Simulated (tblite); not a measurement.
Compound: CH9BrNSi3 (doublet state).
Bonds: Si1–C2, C2–N3, N3–Si4, N3–Si5, Si5–Br6. Hydrogens: H7, H8 on Si1; H9, H10 on C2; H11, H12, H13 on Si4; H14, H15 on Si5.

Computed with GFN2-xTB (tblite), gas phase: L-BFGS steps from a force-field or distance-geometry start until the largest atomic force falls under 0.01 eV/Å.

Step 8: E = -515.9642 eV
```
atom  x, y, z in Å  |  force x, y, z in eV/Å
Si1    -1.0853   -1.9421    0.7980   -0.082  -0.100   0.099
C2     -0.6022   -1.0145   -0.7856   -0.028  -0.055   0.077
N3      0.1446    0.2117   -0.5166    0.086   0.179   0.066
Si4     1.8445    0.1786   -0.1651    0.125  -0.022   0.039
Si5    -0.5769    1.6470    0.0811   -0.074   0.209   0.037
Br6    -2.5641    1.9290   -0.8160   -0.036  -0.124  -0.008
H7     -2.0207   -1.1999    1.6500    0.120  -0.032  -0.070
H8      0.0693   -2.4677    1.5339   -0.075   0.104  -0.049
H9     -1.4941   -0.7655   -1.3678    0.020   0.039  -0.021
H10     0.0302   -1.6434   -1.4131   -0.014  -0.053  -0.074
H11     2.0084    0.2894    1.2905    0.093  -0.137  -0.014
H12     2.4046   -1.0416   -0.7256   -0.074  -0.011   0.017
H13     2.3838    1.3942   -0.7608    0.092  -0.006  -0.073
H14     0.2092    2.7874   -0.3542   -0.032   0.019  -0.033
H15    -0.7556    1.6453    1.5295   -0.122  -0.009   0.009
```

Step 9: E = -515.9723 eV
```
atom  x, y, z in Å  |  force x, y, z in eV/Å
Si1    -1.0877   -1.9434    0.7968   -0.040  -0.053   0.115
C2     -0.5972   -1.0089   -0.7835   -0.076  -0.069   0.092
N3      0.1491    0.2169   -0.5150    0.136   0.207   0.133
Si4     1.8531    0.1719   -0.1656    0.016   0.059   0.037
Si5    -0.5804    1.6508    0.0850   -0.088   0.191   0.015
Br6    -2.5754    1.9191   -0.8199    0.080  -0.129   0.043
H7     -2.0213   -1.1980    1.6523    0.145  -0.057  -0.098
H8      0.0709   -2.4654    1.5352   -0.116   0.114  -0.072
H9     -1.4864   -0.7579   -1.3669   -0.032   0.047  -0.024
H10     0.0287   -1.6377   -1.4159    0.034  -0.070  -0.068
H11     2.0181    0.2810    1.2917    0.094  -0.140  -0.045
H12     2.4016   -1.0522   -0.7288   -0.065  -0.005   0.016
H13     2.3874    1.3912   -0.7638    0.093  -0.047  -0.051
H14     0.2061    2.7924   -0.3609   -0.088  -0.046   0.011
H15    -0.7713    1.6480    1.5375   -0.095  -0.002  -0.105
```

Step 10: E = -515.9807 eV
```
atom  x, y, z in Å  |  force x, y, z in eV/Å
Si1    -1.0905   -1.9450    0.7971    0.013   0.007   0.056
C2     -0.5918   -1.0028   -0.7796   -0.077  -0.031   0.065
N3      0.1559    0.2260   -0.5107    0.105   0.140   0.178
Si4     1.8640    0.1646   -0.1657   -0.096   0.125   0.018
Si5    -0.5861    1.6580    0.0899   -0.069   0.101  -0.015
Br6    -2.5871    1.9048   -0.8236    0.163  -0.124   0.079
H7     -2.0199   -1.1966    1.6537    0.129  -0.057  -0.091
H8      0.0710   -2.4609    1.5356   -0.118   0.102  -0.068
H9     -1.4778   -0.7475   -1.3661   -0.059   0.046   0.001
H10     0.0279   -1.6314   -1.4202    0.053  -0.046  -0.013
H11     2.0315    0.2685    1.2921    0.099  -0.135  -0.055
H12     2.3970   -1.0652   -0.7324   -0.058   0.013   0.019
H13     2.3933    1.3864   -0.7679    0.101  -0.078  -0.030
H14     0.2003    2.7973   -0.3686   -0.123  -0.072   0.048
H15    -0.7920    1.6516    1.5447   -0.065   0.010  -0.192
```

Question: Estimate the geometry and energy of step 11. (The exact step hangs on the optimiser's Hessian estimate; all steps are aligned on step 10, rigid shifts and turns removed.)

Answer: E = -515.9885 eV, largest force 0.225 eV/Å
```
atom  x, y, z in Å  |  force x, y, z in eV/Å
Si1    -1.0924   -1.9454    0.7984    0.051   0.053  -0.053
C2     -0.5873   -0.9966   -0.7752   -0.046   0.030   0.012
N3      0.1631    0.2363   -0.5037    0.016   0.013   0.182
Si4     1.8734    0.1590   -0.1656   -0.159   0.137  -0.007
Si5    -0.5928    1.6660    0.0943   -0.026  -0.020  -0.041
Br6    -2.5954    1.8887   -0.8257    0.178  -0.109   0.083
H7     -2.0167   -1.1962    1.6536    0.080  -0.030  -0.054
H8      0.0691   -2.4552    1.5348   -0.077   0.069  -0.037
H9     -1.4705   -0.7360   -1.3652   -0.055   0.036   0.039
H10     0.0282   -1.6252   -1.4241    0.042   0.005   0.063
H11     2.0464    0.2543    1.2913    0.104  -0.124  -0.043
H12     2.3914   -1.0777   -0.7357   -0.060   0.047   0.026
H13     2.4005    1.3800   -0.7720    0.115  -0.083  -0.019
H14     0.1920    2.8004   -0.3752   -0.122  -0.047   0.064
H15    -0.8135    1.6556    1.5481   -0.042   0.023  -0.216
```

The energy changes by -0.0078 eV. The first-order estimate −F·Δx gives -0.0106 eV and the mean of the old and new forces, exact on a quadratic surface, -0.0077 eV. The step makes an angle of 69° with the force vector and moves no atom by more than 0.022 Å.

What follows is the cost of the whole relaxation. On an Arm Neoverse N1 with one thread (shared host), this took 1.1 s of wall time.
